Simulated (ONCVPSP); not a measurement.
## lead: what ONCVPSP 4.0.1 does with a changed input

Command:

```bash
oncvpsp.x < Pb.dat > Pb.out
```

Input:

```
# ATOM AND REFERENCE CONFIGURATION
# atsym  z   nc   nv     iexc    psfile
  Pb 82.00   10    5  -102130      upf
#
#   n    l    f
    1    0    2.00
    2    0    2.00
    2    1    6.00
    3    0    2.00
    3    1    6.00
    3    2   10.00
    4    0    2.00
    4    1    6.00
    4    2   10.00
    4    3   14.00
    5    0    2.00
    5    1    6.00
    5    2   10.00
    6    0    2.00
    6    1    1.50
#
# PSEUDOPOTENTIAL AND OPTIMIZATION
# lmax
    3
#
#   l,   rc,      ep,       ncon, nbas, qcut
    0    1.45    0.00    4    7    9.90
    1    1.50    0.00    4    8    8.80
    2    1.70    0.00    4    9    9.80
    3    1.80    0.30    5   10    6.60
#
# LOCAL POTENTIAL
# lloc, lpopt,  rc(5),   dvloc0
    4    5    1.10    2.00
#
# VANDERBILT-KLEINMAN-BYLANDER PROJECTORs
# l, nproj, debl
    0    2    0.90
    1    2    1.20
    2    2   -1.00
    3    2    1.20
#
# MODEL CORE CHARGE
# icmod, fcfact, rcfact
    0    0.00    0.00
#
# LOG DERIVATIVE ANALYSIS
# epsh1, epsh2, depsh
   -7.00    5.00    0.04
#
# OUTPUT GRID
# rlmax, drl
    6.00    0.01
#
# TEST CONFIGURATIONS
# ncnf
    4
# nvcnf
#   n    l    f
    5
    5    0    2.00
    5    1    6.00
    5    2   10.00
    6    0    2.00
    6    1    2.00
#
    5
    5    0    2.00
    5    1    6.00
    5    2   10.00
    6    0    2.00
    6    1    1.00
#
    5
    5    0    2.00
    5    1    6.00
    5    2   10.00
    6    0    2.00
    6    1    0.00
#
    5
    5    0    2.00
    5    1    6.00
    5    2   10.00
    6    0    1.00
    6    1    0.00
#
```

This is an input that runs to its end, with one change: debl of l = 2 set to -1.00 Ha. The unchanged file is no sound one. Note: ghosts flagged at negative energy: f at -997.3 eV; GHOST(+) flagged for s at 277.4 eV. A true bound ghost makes a file unfit for plane-wave use.

Q: How does the run end?

A: The program refuses the input: "test_data: must have debl>0.0) 2".

```
ONCVPSP  (Optimized Norm-Conservinng Vanderbilt PSeudopotential)
scalar-relativistic version 4.0.1

test_data: must have debl>0.0)   2
ERROR: test_data found   1 ERROR; stopping
```
